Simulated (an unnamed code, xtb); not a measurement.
Species: diantimony, Sb2, net charge 0, singlet state. SMILES: [Sb]#[Sb]

Atoms: Sb1, Sb2. Bonds: Sb1-Sb2.

Optimised bond lengths (Å) and angles (degrees) at several levels: GFN-FF with xtb; GFN1-xTB with xtb; SVWN5/def2-TZVP with the unnamed code.

| coordinate | GFN-FF | GFN1-xTB | SVWN5/def2-TZVP |
|---|---|---|---|
| Sb1-Sb2 | 2.655 | 2.519 | 2.469 |
